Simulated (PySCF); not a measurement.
## How methods differ on the ionisation energy of Lr⁹⁴⁺

Lr⁹⁴⁺ [He] 2s2 2p5 (2P) → Lr⁹⁵⁺ [He] 2s2 2p4 (3P), as a difference of total energies. All numbers are calculated (PySCF 2.14, the spin-free X2C one-electron Hamiltonian (Gaussian nucleus), in an even-tempered Gaussian basis (18 s from 89 bohr⁻², ratio 2.2; 13 p from 120 bohr⁻², ratio 2.2; 5 d from 440 bohr⁻², ratio 2.4; 5 f from 660 bohr⁻², ratio 2.4; 4 g from 990 bohr⁻², ratio 2.4)). Correlated levels: nothing frozen; virtual orbitals above 40 to 60 times the deepest correlated orbital energy dropped. The calculations carry no spin-orbit coupling.

| method | ionisation energy (eV) |
| --- | --- |
| UHF | 34803.3 |
| LDA | 34792.0 |
| PBE | 34801.6 |
| PBE0 | 34802.5 |
| r2SCAN | 34811.2 |
| revPBE | 34800.7 |
| B97-3 | 34800.9 |
| MP2 (all electrons) | 34805.5 |
| SCS-MP2 (all electrons) | 34805.5 |

How much does correlation contribute at MP2 (all electrons)?

34805.5 − (34803.3) = 2.2 eV, measured against UHF.

Spin-orbit coupling is strong in these open shells (close to jj coupling). The scalar numbers leave it out and a first-order estimate fails, so it can dominate the gap to the real levels.

For this ion Breit and QED terms and the two-electron picture change, all absent here, outweigh the differences among the correlated methods.

For comparison: 32900 ± 400 eV (theoretical estimate listed by NIST; NIST Atomic Spectra Database, ionization energies).
